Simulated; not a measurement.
Results of a calculation; reference values are marked as such.
All-electron atom: Pu V in [Xe] 4f14 5d10 5f4 6s1.75 6p6 6f0.25 (fractional occupations, a model configuration). Level of theory: scalar-relativistic Kohn-Sham, RPBE, spin-unpolarised, spherical densities, finite nucleus; Fermi nuclear charge, rms radius 5.8948 fm (a radial shooting solver on a logarithmic mesh with Libxc functionals).

Unscreened Slater integrals over Kohn-Sham orbitals (cm^-1).

| integral | value |
|---|---|
| F0(6f,6f) | 49470 |
| F2(6f,6f) | 27061 |
| F4(6f,6f) | 18388 |
| F6(6f,6f) | 13754 |
| F0(6f,5f) | 63473 |
| F2(6f,5f) | 12367 |
| F4(6f,5f) | 5302.4 |
| F6(6f,5f) | 3282.4 |
| G0(6f,5f) | 3487.4 |
| G2(6f,5f) | 4026.2 |
| G4(6f,5f) | 3168.7 |
| G6(6f,5f) | 2493.6 |
| F0(6f,6p) | 61460 |
| F2(6f,6p) | 16412 |
| G2(6f,6p) | 3664.3 |
| G4(6f,6p) | 2959.6 |
| F0(6f,6s) | 62582 |
| G3(6f,6s) | 1727.1 |
| F0(5f,5f) | 163630 |
| F2(5f,5f) | 82180 |
| F4(5f,5f) | 53791 |
| F6(5f,5f) | 39517 |
| F0(5f,6p) | 133600 |
| F2(5f,6p) | 60945 |
| G2(5f,6p) | 40447 |
| G4(5f,6p) | 30138 |
| F0(5f,6s) | 150840 |
| G3(5f,6s) | 48649 |
| F0(6p,6p) | 119510 |
| F2(6p,6p) | 65902 |
| F0(6p,6s) | 129260 |
| G1(6p,6s) | 81480 |
| F0(6s,6s) | 143340 |

Derived for the open shells (J is the average intra-shell exchange parameter used in DFT+U). 5f: F4/F2 = 0.655, F6/F2 = 0.481, J = (286 F2 + 195 F4 + 250 F6)/6435 = 6818 cm^-1. 6f: F4/F2 = 0.679, F6/F2 = 0.508, J = (286 F2 + 195 F4 + 250 F6)/6435 = 2294 cm^-1.

Cost: the run behind this took 0.17 s on one thread (processor not recorded).
